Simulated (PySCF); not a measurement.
The isolated species B(SMe2)H3 (`[H]B([H])([H])<-S(C)C`) is ionised with synchrotron light (hν = 3300.0 eV). Calculated photoelectron kinetic energies of its computed core levels, recoil neglected:

```tsv
line	kinetic energy (eV)
1	3106.31
2	3008.17
3	821.39
```

Computed with delta-SCF UKS SCAN, pcX-2 on the ionised atom, pcseg-1 elsewhere, spin-free X2C in PySCF 2.14.0.

Question: Which element, shell and site does each line come from? Bonds: B1–S2, S2–C3, S2–C4. Hydrogens: H11, H12, H13 on B1; H5, H6, H7 on C3; H8, H9, H10 on C4.

Answer: Against the vacuum level, binding energy = hν − kinetic energy.

```tsv
line	binding energy (eV)	level	atoms	environment
1	193.69	B 1s	B1	boron bonded to S and 3 H
2	291.83	C 1s	C3/C4	carbon bonded to S and 3 H
3	2478.61	S 1s	S2	sulfur bonded to B and 2 C
```

Question: Express the binding energy of C 1s of C3/C4 in atomic units and per mole.

Answer: 291.83 eV = 10.7246 Eh = 28157 kJ/mol.

Other core shells, valence and Auger electrons aren't listed. The first atom of each set that the bonding makes equivalent was ionised and stands for the set. Not every level is listed. Geometry: PBE0-D3(BJ)/def2-SVP; no solvent, vibrations or thermal averaging.

Timing: the PySCF run behind this (13 atoms in its input) took 52 s (wall time) on one thread of AMD EPYC, with a peak memory of 0.46 GiB. The host was shared with other jobs, which can slow a run.
